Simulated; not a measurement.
The numbers below are computed, except where a source is named.
Th46+, 44 electrons, occupied as [Ar] 3d10 4s2 4p5.5 4d8 5s0.5 (fractional occupations, a model configuration).

Code: a radial shooting solver on a logarithmic mesh with Libxc functionals. Model: Dirac Kohn-Sham, BLYP, spin-unpolarised, spherical densities, finite nucleus; open shells are shared between the two j in proportion to 2j + 1; Fermi nuclear charge, rms radius 5.7848 fm.

Energy parts (Ry):
total: -50201.8162
kinetic: 61282.8290
electron-nucleus: -121768.6912
Hartree: 11026.6467
exchange-correlation: -742.6005

Orbitals (lengths in bohr, moments of r in powers of bohr; <r^-3> diverges for s and p1/2; r(max) is where P^2 peaks):
orbital     occ.  eigenvalue (Ry)  <r^-3>    r(max)  <1/r>       <r^4>  small-component weight
1s1/2          2        -8220.463       -  0.008453  117.8   2.205e-07                1.21e-01
2s1/2          2        -1652.752       -   0.05021  29.66  0.00003021                2.84e-02
2p1/2          2        -1599.801       -   0.03601  29.64  0.00001736                2.85e-02
2p3/2          4        -1347.394   32640   0.04469  22.22  0.00003165                2.43e-02
3s1/2          2        -530.5655       -    0.1411  10.91    0.001037                9.87e-03
3p1/2          2        -506.6343       -    0.1307  10.82   0.0008789                9.81e-03
3p3/2          4        -447.7226    8205    0.1477  8.878    0.001340                8.63e-03
3d3/2          4        -409.5890    1451    0.1138  8.757   0.0008445                8.47e-03
3d5/2          6        -397.4567    1133    0.1183  8.357   0.0009527                8.17e-03
4s1/2          2        -233.7559       -    0.3032  5.066     0.01629                4.15e-03
4p1/2    1.83333        -223.0669       -    0.2979  4.984     0.01594                4.07e-03
4p3/2    3.66667        -204.5938    2656    0.3260  4.317     0.02201                3.67e-03
4d3/2        3.2        -187.8170   463.8    0.3093  4.191     0.02026                3.51e-03
4d5/2        4.8        -184.0597   356.8    0.3169  4.053     0.02203                3.41e-03
5s1/2        0.5        -129.9862       -    0.5537  2.811      0.1445                2.11e-03

The highest occupied level is 5s1/2 at -1768.6 eV. The electron density at the nucleus is 5.221e+06 e/bohr^3.

Run time: the run behind this took 0.14 s (wall time) on one thread of Arm Neoverse N1. The host was shared with other jobs, which can slow a run.
